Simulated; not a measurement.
The numbers below are computed, except where a source is named.
All-electron atom: Np9+ in [Hg] 5f1 6p3. Code: a radial shooting solver on a logarithmic mesh with Libxc functionals. Model: Dirac Kohn-Sham, LB94 model potential, spin-unpolarised, spherical densities, finite nucleus; open shells fill j = l - 1/2 first; Fermi nuclear charge, rms radius 5.7436 fm.

Unscreened Slater integrals over Kohn-Sham orbitals (cm^-1). Large and small components are both included. Empty in this configuration: 5f7/2.

| integral | value |
|---|---|
| F0(5f5/2,5f5/2) | 180060 |
| F2(5f5/2,5f5/2) | 93078 |
| F4(5f5/2,5f5/2) | 61983 |
| F0(5f5/2,6p3/2) | 143220 |
| F2(5f5/2,6p3/2) | 64135 |
| G2(5f5/2,6p3/2) | 35868 |
| G4(5f5/2,6p3/2) | 28317 |
| F0(5f5/2,6p1/2) | 153430 |
| G2(5f5/2,6p1/2) | 48967 |
| F0(5f5/2,6s1/2) | 160600 |
| G3(5f5/2,6s1/2) | 48810 |
| F0(5f5/2,5f7/2) | 178840 |
| F2(5f5/2,5f7/2) | 92479 |
| F4(5f5/2,5f7/2) | 61588 |
| G2(5f5/2,5f7/2) | 92364 |
| G4(5f5/2,5f7/2) | 61523 |
| G6(5f5/2,5f7/2) | 45605 |
| F0(6p3/2,6p3/2) | 126620 |
| F2(6p3/2,6p3/2) | 69931 |
| F0(6p3/2,6p1/2) | 132270 |
| G2(6p3/2,6p1/2) | 68869 |
| F0(6p3/2,6s1/2) | 135910 |
| G1(6p3/2,6s1/2) | 82950 |
| F0(6p3/2,5f7/2) | 142710 |
| F2(6p3/2,5f7/2) | 64563 |
| G2(6p3/2,5f7/2) | 36982 |
| G4(6p3/2,5f7/2) | 29046 |
| F0(6p1/2,6p1/2) | 139330 |
| F0(6p1/2,6s1/2) | 143930 |
| G1(6p1/2,6s1/2) | 99869 |
| F0(6p1/2,5f7/2) | 152790 |
| G4(6p1/2,5f7/2) | 37837 |
| F0(6s1/2,6s1/2) | 149240 |
| F0(6s1/2,5f7/2) | 159840 |
| G3(6s1/2,5f7/2) | 49685 |
| F0(5f7/2,5f7/2) | 177640 |
| F2(5f7/2,5f7/2) | 91930 |
| F4(5f7/2,5f7/2) | 61236 |
| F6(5f7/2,5f7/2) | 45394 |

Timing: the run behind this took 0.39 s on one thread (processor not recorded).
